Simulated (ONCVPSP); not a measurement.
Pseudopotential generation for antimony: ONCV, PBE, scalar-relativistic.

- Element: Sb (Z = 51)
- Generator: ONCVPSP 4.0.1
- Type: optimised norm-conserving Vanderbilt (ONCV)
- Functional: PBE
- Relativity: scalar-relativistic
- Frozen core: [Kr]
- Valence charge: 15
- Reference configuration: 4d10 5s2 5p2.5 (charge +0.5)
- Partial waves: 5s: rc 1.65 bohr, ncon 4, nbas 8, qcut 4.4 1/bohr, 2 projectors, debl 3.1 Ha; 5p: rc 1.95 bohr, ncon 4, nbas 8, qcut 3.6 1/bohr, 2 projectors, debl 3.4 Ha; 4d: rc 1.15 bohr, ncon 5, nbas 9, qcut 13.2 1/bohr, 2 projectors, debl 3.9 Ha
- Local potential: polynomial inside 1.15 bohr (lpopt 5, dvloc0 0 Ha)
- Core correction: none

All-electron outer shells of the reference configuration (PBE, scalar-relativistic, ld1.x):

```tsv
shell	level (eV)	outermost node (bohr)	outermost maximum (bohr)
4s	-152.90	0.39	0.73
4p	-105.85	0.39	0.76
4d	-37.56	0.38	0.84
5s	-16.59	0.95	1.88
5p	-8.27	1.04	2.29
```

Task: Does this generation succeed?

Result: No. ONCVPSP 4.0.1 stopped with "ERROR pspot: first pseudo wave function has node, program will stop": the optimised pseudo-wave of the first projector has a node, so the radial equation cannot be inverted for a potential. It happened in the s channel.

Run time: the ONCVPSP run behind this lasted 0.37 s of wall time on one thread (processor not recorded).
